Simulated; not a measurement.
The seaborgium anion Sg- inside a hard spherical wall (all orbitals vanish at R), configuration held at [Rn] 5f14 6d5 7s2 and not refilled when levels cross. Calculated with a radial shooting solver on a logarithmic mesh with Libxc functionals: scalar-relativistic Kohn-Sham, PBE, spin-polarised, spherical densities, point nucleus; open shells are filled with parallel spins first (spin-orbit coupling, left out, can overturn this in heavy ions). Eigenvalues in eV for spin up, with the zero of energy where the potential of the charges vanishes at infinity; a dash marks a level that is unbound or too diffuse for the functional's potential to be trusted. A positive occupied level is held by the wall or, in an anion where self-interaction has pushed it up, behind a barrier. The pressure on the wall is -dE/dV.

\begin{tabular}{lrrrrrrrrr}
R (bohr) & E (hartree) & kinetic (hartree) & e(6p) & e(5f) & e(7s) & e(6d) & e(7p, empty) & e(7d, empty) & pressure (GPa) \\ \hline
20 & -40534.3479 & 51909.304 & -33.974 & -22.709 & -1.828 & 1.723 & 2.090 & 2.558 & 0.000525 \\
8 & -40534.3250 & 51909.405 & -32.607 & -21.315 & -0.825 & 2.902 & 4.626 & 9.889 & 0.620 \\
7 & -40534.2976 & 51909.543 & -31.776 & -20.457 & -0.201 & 3.616 & 5.778 & 12.764 & 2.01 \\
5 & -40534.0193 & 51910.776 & -27.245 & -15.652 & 3.868 & 7.702 & 12.728 & 26.902 & 32.2 \\
3.5 & -40532.4343 & 51916.971 & -16.643 & -3.693 & 19.250 & 19.521 & 37.472 & 66.225 & 493 \\
2.5 & -40525.0414 & 51946.167 & 6.584 & 22.221 & 71.630 & 51.074 & 112.02 & 164.32 & 6540 \\
2 & -40507.9457 & 52011.232 & 44.270 & 57.972 & 165.53 & 103.14 & 231.44 & 307.10 & 35700 \\
\end{tabular}

Cost: 7 timed runs behind this took 0.41 to 0.58 s of wall time each (median 0.45 s), on one thread (processor not recorded).
